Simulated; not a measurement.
Task: Mt, configuration [Rn] 5f14 6d7 7s2 (a chosen configuration; the ground configuration is not known). Calculated with a radial shooting solver on a logarithmic mesh with Libxc functionals: Dirac Kohn-Sham, SOGGA, spin-unpolarised, spherical densities, finite nucleus; open shells fill j = l - 1/2 first; Fermi nuclear charge, rms radius 6.02 fm (estimated from 0.836 A^(1/3) + 0.57 fm). Some entries of the table are withheld. Estimate them.

orbital,occ.,eigenvalue (eV),<1/r> (bohr^-1),r(max) (bohr)
1s1/2,2,-177726.7,173.5,0.005679
2s1/2,2,-35625.19,46.04,0.03652
2p1/2,2,-34674.68,46.51,(1)
2p3/2,4,-25383.58,27.82,(2)
3s1/2,2,-9463.311,16.25,0.1047
3p1/2,2,-8999.813,16.27,0.09547
3p3/2,4,-6768.058,11.29,0.1178
3d3/2,4,(3),11.20,0.08923
3d5/2,6,(4),10.41,0.09477
4s1/2,2,-2653.143,6.932,0.2319
4p1/2,2,-2428.206,6.852,0.2262
4p3/2,4,-1799.579,5.156,0.2673
4d3/2,4,-1447.551,4.989,0.2534
4d5/2,6,-1343.041,4.710,0.2641
4f5/2,6,-880.0607,4.492,0.2168
4f7/2,8,-849.6765,4.387,0.2214
5s1/2,2,-663.1984,3.192,0.4640
5p1/2,2,-564.3207,3.089,0.4691
5p3/2,4,-388.4500,2.430,0.5476
5d3/2,4,(5),2.222,0.5690
5d5/2,6,(6),2.106,0.5918
6s1/2,2,-110.4952,1.387,0.9349
6p1/2,2,-76.6776,1.270,0.9883
5f5/2,6,-51.3461,(7),0.6494
5f7/2,8,-46.4327,(8),0.6628
6p3/2,4,-43.2671,0.9831,1.190
7s1/2,2,(9),0.4727,2.286
6d3/2,4,-6.9939,0.6876,1.488
6d5/2,3,-4.8133,0.6260,1.591
7p1/2,0,-2.3478,0.3500,2.835

Result: 
(1) 2p1/2 r(max) (bohr): 0.02425
(2) 2p3/2 r(max) (bohr): 0.03572
(3) 3d3/2 eigenvalue (eV): -6037.638
(4) 3d5/2 eigenvalue (eV): -5642.923
(5) 5d3/2 eigenvalue (eV): -244.0473
(6) 5d5/2 eigenvalue (eV): -218.7707
(7) 5f5/2 <1/r> (bohr^-1): 1.700
(8) 5f7/2 <1/r> (bohr^-1): 1.654
(9) 7s1/2 eigenvalue (eV): -7.9343

Run time: the calculation behind this needed 0.26 s on one thread (processor not recorded).
